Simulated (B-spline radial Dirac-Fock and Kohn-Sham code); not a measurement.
## Atomic mendelevium: differential elastic cross section for electrons at 58.1 keV

Method: relativistic (Dirac) partial waves in the static field of the Dirac-Fock atom with Furness-McCarthy exchange, without polarisation or absorption potentials. Computed with an atomic code on a B-spline grid.

```csv
θ (°),dσ/dΩ (a₀²/sr),Sherman function
0,838,0.000
10,0.708,0.000
20,0.0797,-0.007
30,0.0203,0.003
40,0.00741,0.055
50,0.00346,0.128
60,0.00196,0.154
70,0.00130,0.084
80,0.000977,-0.072
90,0.000802,-0.260
100,0.000706,-0.423
110,0.000654,-0.526
120,0.000628,-0.561
130,0.000618,-0.535
140,0.000617,-0.466
150,0.000620,-0.367
160,0.000624,-0.252
170,0.000627,-0.128
180,0.000628,0.000
```

The total elastic cross section is 1.44 a₀², the first transport cross section 0.0176 a₀² and the second, weighted with (3/2) sin²θ, 0.0340 a₀². The mean deflection is ⟨1 − cos θ⟩ = 0.0123, and 0.29 % of the collisions scatter beyond 90°.

On this grid of angles the cross section has a minimum near 140°.

Phase shifts modulo π (rad) for κ = −1 to −5: -0.436, 1.080, 0.232, -0.324, -0.723.
